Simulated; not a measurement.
Isolated molecules relaxed with PBE0-D4/def2-TZVP; ΔE leaves out vibrations. CCSD(T)/CBS is the MP2 limit (def2-TZVPP, def2-QZVPP) plus CCSD(T) − MP2 in def2-TZVPP, frozen cores. This one scheme is used for every species. DFT in def2-TZVPP. HSE06 is defined as in plane-wave codes. One conformer a species, not always the lowest.

Reaction (formal exchange of groups at a C–Si bond): `N=C(F)[SiH3]` + `C=O` → `N=C(F)C=O` + SiH₄

`N=C(F)[SiH3]`:

```xyz
8

N    -1.645   -0.322   -0.873
C    -0.399   -0.290   -0.796
F     0.293   -0.683   -1.885
Si    0.750    0.229    0.625
H    -2.071   -0.008   -0.006
H     1.600    1.356    0.173
H    -0.122    0.644    1.752
H     1.594   -0.926    1.010
```

`C=O`:

```xyz
4

C     0.002   -0.004   -0.001
O    -0.604    1.007    0.198
H     0.156   -0.763    0.792
H     0.445   -0.239   -0.990
```

`N=C(F)C=O`:

Z-matrix (Å, degrees):
```
C
F 1 1.330
C 1 1.500 2 114.1
N 1 1.248 2 125.1 3 -180.0
O 3 1.195 1 123.3 2 0.0
H 3 1.105 1 112.7 2 -180.0
H 4 1.019 1 112.6 2 0.0
```

SiH₄:

```xyz
5

Si    0.000    0.000    0.000
H     0.001    1.286    0.742
H     1.332   -0.215   -0.618
H    -1.037    0.042   -1.062
H    -0.296   -1.112    0.938
```

| level | ΔE (kJ/mol) |
| --- | --- |
| HSE06-D4 | -10.5 |
| PBE-QIDH | -10.8 |
| revPBE | -7.5 |
| RPA@PBE/def2-TZVPP | -8.7 |

Question: What does CCSD(T)/CBS give? (Estimate.)

Answer: Computed: -3.7 kJ/mol. The listed levels differ from it by -6.8, -7.1, -3.8, -5.0 kJ/mol.

Largest T1 diagnostic among the species: 0.015.

From BLYP to BHLYP (50 % exact exchange), in def2-TZVPP and without D4, ΔE moves by −3.3 kJ/mol. Leaving LDA and LC-ωPBE aside and taking each functional with its dispersion term where it has one, the values, not all of them listed here, spread over 10.1 kJ/mol, from B97M-V to BLYP-D4. LDA lies −8.6 kJ/mol from PBE without D4. At CCSD(T), def2-SVP lies −23.4 kJ/mol from the extrapolated value and def2-TZVPP −5.4 kJ/mol.

CCSD(T)/CBS has its own doubt, a few kJ/mol and more with outer-core shells, so smaller differences from it don't rank the levels.

Wall times of runs on species here (4 to 8 atoms): HSE06-D4/def2-TZVPP single point, 0.45 s; BLYP-D4/def2-TZVPP single point (4 runs), 0.35 to 1.8 s each; LC-wPBE/def2-TZVPP single point (2 runs), 2 to 2.3 s each; CCSD(T)/def2-QZVPP single point (2 runs), 7 to 12 s each; MP2/def2-QZVPP single point (2 runs), 12 to 22 s each; PBE0-D4/def2-TZVP vibrational analysis (4 runs), 4 to 91 s each. They ran on 2 threads of Arm Neoverse V1 or Arm Neoverse V2 (where recorded). Some hosts were shared, so the times are rough. The program was a development build.
